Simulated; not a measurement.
Results of a calculation; reference values are marked as such.
The cerium ion Ce2+, 56 electrons, occupied as [Xe] 4f1.5 6p0.5 (fractional occupations, a model configuration).

Code: a radial shooting solver on a logarithmic mesh with Libxc functionals. Model: scalar-relativistic Kohn-Sham, MS2 meta-GGA, spin-polarised, spherical densities, finite nucleus; open shells are filled with parallel spins first (spin-orbit coupling, left out, can overturn this in heavy ions); meta-GGA in the generalised Kohn-Sham scheme; Fermi nuclear charge, rms radius 4.8771 fm.

Energy parts (hartree):
part                       energy
total                  -8859.1852
kinetic                 9389.6119
electron-nucleus      -21436.1816
Hartree                 3395.9673
exchange-correlation    -208.5829

Orbitals (lengths in bohr, moments of r in powers of bohr; <r^-3> diverges for s and p1/2; r(max) is where P^2 peaks; r(90%) holds 90 % of the orbital's charge):
orbital  occ.  eigenvalue (hartree)      <r>   r(max)  <r^-3>  r(90%)
1s up       1             -1481.583  0.02456  0.01574       -  0.0443
1s down     1             -1481.583  0.02456  0.01574       -  0.0443
2s up       1             -237.8327   0.1051  0.08896       -   0.163
2s down     1             -237.8325   0.1051  0.08896       -   0.163
2p up       3             -212.8487  0.09236  0.07171    7967   0.150
2p down     3             -212.8484  0.09236  0.07171    7967   0.150
3s up       1             -51.71158   0.2781   0.2541       -   0.408
3s down     1             -51.70240   0.2780   0.2541       -   0.408
3p up       3             -43.72048   0.2764   0.2490    1595   0.414
3p down     3             -43.70944   0.2763   0.2489    1596   0.414
3d up       5             -32.43290   0.2537   0.2055   218.3   0.396
3d down     5             -32.42192   0.2536   0.2055   218.4   0.396
4s up       1             -10.86937   0.6375   0.5936       -   0.914
4s down     1             -10.84069   0.6374   0.5935       -   0.914
4p up       3              -8.25815   0.6753   0.6197   338.8   0.981
4p down     3              -8.22448   0.6750   0.6195   339.0   0.980
4d up       5              -4.50905   0.7468   0.6531   38.24    1.12
4d down     5              -4.46532   0.7464   0.6526   38.30    1.12
5s up       1              -1.98801    1.529    1.382       -    2.19
5s down     1              -1.96875    1.543    1.391       -    2.21
5p up       3              -1.34994    1.754    1.554   48.00    2.54
5p down     3              -1.33339    1.760    1.559   46.89    2.55
4f up     1.5              -0.62964    1.134   0.7165   4.029    1.97
4f down     0              -0.57605    1.143   0.7148   4.016    2.00
6p up     0.5              -0.39298    4.507    4.142   6.561    6.39

The highest occupied level is 6p up at -10.694 eV. The configuration is held as typed, so some empty levels lie below it. Spin moment in Bohr magnetons: 2. The electron density at the nucleus is 3.976e+05 e/bohr^3 (large components only). The density falls to 0.001 e/bohr^3 at r = 4.04 bohr. The spin density at the nucleus is 3.141 e/bohr^3 (1s 0.005, 2s -0.053, 3s -2.447, 4s 0.388, 5s 5.248). Summed over all electrons, <r^2> = 52.03 bohr^2, which gives a Langevin (diamagnetic) susceptibility term of -41.2 x 10^-6 cm^3/mol.

Time and hardware: the calculation behind this needed 0.22 s on one thread (processor not recorded).
